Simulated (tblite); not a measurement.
Compound: C3H8O2Si2.
Atom-mapped SMILES: `[O:1]=[CH:2]/[CH:3]=[CH:4]/[O:5][SiH2:6][SiH3:7]` (hydrogens: H8 on C2; H9 on C3; H10 on C4; H11, H12 on Si6; H13, H14, H15 on Si7)

Computed with GFN2-xTB (tblite), gas phase: L-BFGS steps from a force-field or distance-geometry start until the largest atomic force falls under 0.01 eV/Å.

Step 101: E = -601.0977 eV
```
atom  x, y, z in Å  |  force x, y, z in eV/Å
O1      3.7035   -1.3159    1.1158    0.016   0.039   0.000
C2      3.2872   -0.2166    0.8331   -0.018  -0.014  -0.004
C3      1.9656    0.0784    0.3142   -0.033  -0.035   0.011
C4      1.0716   -0.9060    0.1322    0.017   0.028  -0.021
O5     -0.1682   -0.7864   -0.2904    0.002  -0.002   0.007
Si6    -1.1228    0.3968   -0.9309   -0.001  -0.032  -0.006
Si7    -3.1774   -0.1914   -0.0694    0.010   0.004   0.018
H8      3.9234    0.6811    0.9639    0.009  -0.026  -0.006
H9      1.7134    1.1021    0.0915    0.025   0.027  -0.008
H10     1.3527   -1.9287    0.3667    0.013  -0.021   0.019
H11    -0.9047    0.2857   -2.3774   -0.003   0.009   0.001
H12    -0.6285    1.7316   -0.5706   -0.010   0.014   0.015
H13    -3.8811    0.9901    0.4367   -0.021   0.022  -0.009
H14    -3.0938   -1.1349    1.0516   -0.016  -0.009  -0.027
H15    -4.0452   -0.7890   -1.0888    0.010  -0.004   0.011
```

Step 102: E = -601.0980 eV
```
atom  x, y, z in Å  |  force x, y, z in eV/Å
O1      3.7068   -1.3181    1.1046    0.020   0.023   0.005
C2      3.2904   -0.2181    0.8255   -0.011  -0.010  -0.001
C3      1.9672    0.0780    0.3118   -0.023  -0.014   0.008
C4      1.0693   -0.9038    0.1394    0.002   0.007  -0.001
O5     -0.1728   -0.7806   -0.2750   -0.003  -0.010   0.001
Si6    -1.1226    0.4006   -0.9251   -0.007  -0.022  -0.001
Si7    -3.1797   -0.1944   -0.0744    0.011   0.012   0.008
H8      3.9282    0.6784    0.9564    0.005  -0.022  -0.011
H9      1.7176    1.1022    0.0854    0.023   0.012  -0.009
H10     1.3435   -1.9274    0.3810    0.026   0.000   0.010
H11    -0.8949    0.2886   -2.3697   -0.002   0.011  -0.009
H12    -0.6306    1.7363   -0.5625   -0.015   0.007   0.013
H13    -3.8873    0.9853    0.4298   -0.026   0.026  -0.008
H14    -3.0954   -1.1363    1.0471   -0.018  -0.018  -0.021
H15    -4.0439   -0.7938   -1.0962    0.017  -0.002   0.016
```

Step 103: E = -601.0982 eV
```
atom  x, y, z in Å  |  force x, y, z in eV/Å
O1      3.7106   -1.3185    1.0960    0.019   0.009   0.006
C2      3.2921   -0.2185    0.8201    0.001  -0.008   0.006
C3      1.9676    0.0777    0.3105   -0.006   0.007   0.004
C4      1.0682   -0.9034    0.1435   -0.014  -0.012   0.016
O5     -0.1757   -0.7785   -0.2649   -0.006  -0.016  -0.004
Si6    -1.1221    0.4017   -0.9209   -0.009  -0.006   0.004
Si7    -3.1811   -0.1953   -0.0773    0.004   0.019   0.002
H8      3.9301    0.6777    0.9523    0.000  -0.016  -0.015
H9      1.7197    1.1024    0.0827    0.019  -0.004  -0.009
H10     1.3393   -1.9273    0.3893    0.034   0.017   0.001
H11    -0.8885    0.2896   -2.3642   -0.001   0.012  -0.017
H12    -0.6318    1.7381   -0.5564   -0.018  -0.002   0.010
H13    -3.8915    0.9841    0.4243   -0.024   0.022  -0.008
H14    -3.0984   -1.1367    1.0441   -0.019  -0.022  -0.014
H15    -4.0427   -0.7960   -1.1008    0.020   0.000   0.017
```

Step 104: E = -601.0985 eV
```
atom  x, y, z in Å  |  force x, y, z in eV/Å
O1      3.7158   -1.3183    1.0859    0.015  -0.003   0.007
C2      3.2942   -0.2186    0.8141    0.015  -0.006   0.014
C3      1.9680    0.0769    0.3090    0.008   0.025   0.000
C4      1.0673   -0.9036    0.1478   -0.020  -0.023   0.034
O5     -0.1785   -0.7775   -0.2542   -0.010  -0.023  -0.010
Si6    -1.1214    0.4016   -0.9162   -0.010   0.015   0.009
Si7    -3.1830   -0.1955   -0.0803   -0.007   0.026   0.001
H8      3.9316    0.6778    0.9482   -0.005  -0.010  -0.020
H9      1.7219    1.1022    0.0799    0.011  -0.021  -0.009
H10     1.3361   -1.9276    0.3980    0.038   0.033  -0.007
H11    -0.8812    0.2906   -2.3581    0.001   0.011  -0.022
H12    -0.6338    1.7390   -0.5487   -0.021  -0.013   0.006
H13    -3.8966    0.9843    0.4177   -0.018   0.013  -0.011
H14    -3.1034   -1.1369    1.0409   -0.019  -0.024  -0.008
H15    -4.0413   -0.7976   -1.1058    0.020   0.000   0.015
```

Task: Estimate the geometry and energy of step 105. (The exact step hangs on the optimiser's Hessian estimate; all steps are aligned on step 104, rigid shifts and turns removed.)

Result: E = -601.0990 eV, largest force 0.067 eV/Å
```
atom  x, y, z in Å  |  force x, y, z in eV/Å
O1      3.7260   -1.3184    1.0680    0.005  -0.015   0.007
C2      3.2986   -0.2192    0.8034    0.032  -0.006   0.023
C3      1.9693    0.0755    0.3061    0.025   0.045  -0.005
C4      1.0653   -0.9037    0.1570   -0.027  -0.035   0.051
O5     -0.1837   -0.7761   -0.2351   -0.006  -0.028  -0.013
Si6    -1.1205    0.4015   -0.9076   -0.011   0.042   0.015
Si7    -3.1869   -0.1957   -0.0859   -0.022   0.032   0.004
H8      3.9345    0.6779    0.9398   -0.008  -0.002  -0.026
H9      1.7267    1.1013    0.0733    0.000  -0.042  -0.008
H10     1.3316   -1.9270    0.4148    0.040   0.049  -0.017
H11    -0.8679    0.2941   -2.3474    0.002   0.009  -0.026
H12    -0.6386    1.7403   -0.5337   -0.022  -0.026   0.001
H13    -3.9064    0.9845    0.4053   -0.006  -0.003  -0.014
H14    -3.1136   -1.1375    1.0351   -0.020  -0.022  -0.002
H15    -4.0387   -0.8006   -1.1151    0.019   0.001   0.010
```

The energy changes by -0.0005 eV. The first-order estimate −F·Δx gives -0.0007 eV and the mean of the old and new forces, exact on a quadratic surface, -0.0005 eV. The step makes an angle of 83° with the force vector and moves no atom by more than 0.021 Å.

What follows is the cost of the whole relaxation. Hardware: an Arm Neoverse V2 with one thread, shared host. Cost: 0.91 s of wall time.
